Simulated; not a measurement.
Reactions of CH$_{3}$BFI, SMILES `CB(F)I`.

Computed with an electronic-structure code on PBE0-D4/def2-TZVP structures; ΔE is electronic, products minus reactants. CCSD(T)/CBS is the MP2 limit (def2-TZVPP, def2-QZVPP) plus CCSD(T) − MP2 in def2-TZVPP, frozen cores. This one scheme is used for every species. def2 core potentials past Kr. For I, Sn outer-core shells are correlated without core-valence functions, which leaves a few kJ/mol of doubt a bond. One conformer a species, not always the lowest.

```json
{"reaction": "`CB(F)I` + `CC(=O)O` → `CB(F)OC(C)=O` + HI", "MP2/CBS(def2) (kJ/mol)": "-32", "CCSD/CBS(def2) (kJ/mol)": "-45", "CCSD(T)/CBS(def2) (kJ/mol)": "-42"}
{"reaction": "`CB(F)I` + BH₃ → `BB(C)F` + HI", "MP2/CBS(def2) (kJ/mol)": "105", "CCSD/CBS(def2) (kJ/mol)": "88", "CCSD(T)/CBS(def2) (kJ/mol)": "91"}
{"reaction": "`CB(F)I` + `O[SiH3]` → `CB(F)O[SiH3]` + HI", "MP2/CBS(def2) (kJ/mol)": "-68", "CCSD/CBS(def2) (kJ/mol)": "-82", "CCSD(T)/CBS(def2) (kJ/mol)": "-78"}
{"reaction": "`CB(F)I` + `C=N` → `C=NB(C)F` + HI", "MP2/CBS(def2) (kJ/mol)": "-4", "CCSD/CBS(def2) (kJ/mol)": "-12", "CCSD(T)/CBS(def2) (kJ/mol)": "-9"}
{"reaction": "`CB(F)I` + `[SnH4]` → `C[B](F)[SnH3]` + HI", "MP2/CBS(def2) (kJ/mol)": "88", "CCSD/CBS(def2) (kJ/mol)": "79", "CCSD(T)/CBS(def2) (kJ/mol)": "80"}
```

Largest T1 diagnostic: 0.015, for `CC(=O)O`.

Wall times of runs on species here (2 to 13 atoms): PBE0-D4/def2-TZVPP single point (12 runs), 0.35 to 2.8 s each on 2 to 4 threads, plus one NVIDIA H100 GPU for one of the runs; PBE0-D4/def2-TZVP vibrational analysis (10 runs), 3.5 s to 2.4 min each on 2 to 4 threads. They ran on various AMD EPYC and Arm Neoverse processors (where recorded). Some hosts and some GPUs were shared, so the times are rough. The program was a development build.
